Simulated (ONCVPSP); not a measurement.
## Which change was made? (Cm, ONCV)

- Element: Cm
- Generator: ONCVPSP 4.0.1
- Type: optimised norm-conserving Vanderbilt (ONCV)
- Functional: LDA (Perdew-Wang 92)
- Relativity: scalar-relativistic
- Frozen core: [Xe] 4f14 5d10
- Valence charge: 18
- Reference configuration: 5f7 6s2 6p6 6d2 7s1
- Partial waves: 6s+7s: rc 2.10 bohr, ncon 4, nbas 7, qcut 6.7 1/bohr, 2 projectors; 6p: rc 1.90 bohr, ncon 4, nbas 7, qcut 4.8 1/bohr, 2 projectors, debl 4 Ha; 6d: rc 3.10 bohr, ncon 4, nbas 9, qcut 4.9 1/bohr, 2 projectors, debl 2.7 Ha; 5f: rc 1.35 bohr, ncon 5, nbas 9, qcut 13.4 1/bohr, 1 projector
- Local potential: polynomial inside 1.15 bohr (lpopt 5, dvloc0 0 Ha)
- Core correction: Teter function, fcfact 3.75, rcfact 1.75

Cutoffs, loose and tight: the cutoffs (Ha) at which the residual kinetic energy of the hardest occupied pseudo-wave falls to 1 and 0.1 mHa per electron. They do not see the model core or the augmentation charge, which bear on the density cutoff. Test errors are all-electron minus pseudo excitation energies from the reference, over the configurations 5f7 6s2 6p6 6d1 7s2; 5f7 6s2 6p6 6d1 7s1; 5f7 6s2 6p6 6d1 7s0; 5f7 6s2 6p6 6d1.5 7s1.5; variants that change the core or the reference have their own tests.

The base gives: outcome: generated; cutoff, loose: 66 Ha; cutoff, tight: 75 Ha; bound ghosts: s; GHOST(+) flags above zero: p, d; largest test error (meV): -13.

**Question.** After one change the result is: outcome: generated; cutoff, loose: 39 Ha; cutoff, tight: 49 Ha; bound ghosts: s; GHOST(+) flags above zero: p, d; largest test error (meV): -12. Which change was it?
A. f: rc 0.9; local potential polynomial inside 0.90 bohr (lpopt 5, dvloc0 0 Ha)
B. f: rc 1.08; local potential polynomial inside 1.08 bohr (lpopt 5, dvloc0 0 Ha)
C. f: rc 2

**Answer.** C. The others give: f: rc 0.9; local potential polynomial inside 0.90 bohr (lpopt 5, dvloc0 0 Ha) → outcome: generated; cutoff, loose: 141 Ha; cutoff, tight: 379 Ha; bound ghosts: s, p, d; GHOST(+) flags above zero: s; largest test error (meV): -14 | f: rc 1.08; local potential polynomial inside 1.08 bohr (lpopt 5, dvloc0 0 Ha) → outcome: generated; cutoff, loose: 77 Ha; cutoff, tight: 89 Ha; bound ghosts: s, p; GHOST(+) flags above zero: d; largest test error (meV): -13.

Time and hardware: 4 timed runs behind this took 5.3 to 5.4 s of wall time each, on one thread (processor not recorded).
